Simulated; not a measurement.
Pt, configuration [Kr] 4d10 4f14 5s2 5p5.75 5d9 6s1 6p0.25 (fractional occupations, a model configuration).

All-electron calculation, Dirac Kohn-Sham, PBEsol, spin-unpolarised, spherical densities, point nucleus; open shells are shared between the two j in proportion to 2j + 1. Program: a radial shooting solver on a logarithmic mesh with Libxc functionals.

Energy parts (hartree):
total: -18441.0623
kinetic: 21105.2865
electron-nucleus: -46377.4581
Hartree: 7182.9965
exchange-correlation: -351.8871

Orbitals (lengths in bohr, moments of r in powers of bohr; r(90%) holds 90 % of the orbital's charge):
orbital       occ.  eigenvalue (hartree)      <r^2>  r(90%)  small-component weight
1s1/2            2             -2877.067  0.0004061  0.0313                8.75e-02
2s1/2            2             -505.0956   0.006145   0.112                2.00e-02
2p1/2            2             -484.0840   0.004357  0.0984                2.01e-02
2p3/2            4             -420.5705   0.005548   0.110                1.79e-02
3s1/2            2             -118.6773    0.03996   0.275                6.66e-03
3p1/2            2             -109.2552    0.03648   0.266                6.61e-03
3p3/2            4             -95.29485    0.04294   0.288                5.97e-03
3d3/2            4             -79.61828    0.03300   0.261                5.86e-03
3d5/2            6             -76.60891    0.03476   0.267                5.69e-03
4s1/2            2             -25.54304     0.1946   0.596                2.25e-03
4p1/2            2             -21.54897     0.1990   0.608                2.15e-03
4p3/2            4             -18.22072     0.2323   0.656                1.91e-03
4d3/2            4             -11.68310     0.2468   0.690                1.71e-03
4d5/2            6             -11.06423     0.2588   0.707                1.65e-03
4f5/2            6              -2.71001     0.3198   0.827                1.27e-03
4f7/2            8              -2.58298     0.3291   0.839                1.24e-03
5s1/2            2              -3.79626      1.018    1.36                5.54e-04
5p1/2      1.91667              -2.51974      1.207    1.50                4.71e-04
5p3/2      3.83333              -1.96611      1.454    1.65                3.97e-04
5d3/2          3.6              -0.30144      3.152    2.55                2.04e-04
5d5/2          5.4              -0.25078      3.503    2.70                1.86e-04
6s1/2            1              -0.23315      9.389    4.29                6.01e-05
6p1/2    0.0833333              -0.05848      22.01    6.84                2.55e-05
6p3/2     0.166667              -0.03793      32.09    8.33                1.71e-05

The highest occupied level is 6p3/2 at -1.032 eV. Summed over all electrons, <r^2> = 66.27 bohr^2, which gives a Langevin (diamagnetic) susceptibility term of -52.5 x 10^-6 cm^3/mol.

Run time: the run behind this took 0.3 s on one thread (processor not recorded).
